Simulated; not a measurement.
Input:

Input:
```yaml
crystal:
  periodic: [false, false, false]
  atoms:
    - {symbol: P, position_ang: [-0.00000000, -0.00000000, -0.51471894]}
    - {symbol: O, position_ang: [0.00000000, 0.00000000, 0.96509801]}
basis:
  gaussian:
    orbitals: def2-SVP
hamiltonian:
  xc: {name: PBE0}
magnetization: {spin_polarized: true, initial_magnetization: 1}
```

Q: Which total energy does the run end on?

A: -416.15143 Eh (PBE0/def2-SVP). The basis has 32 functions.
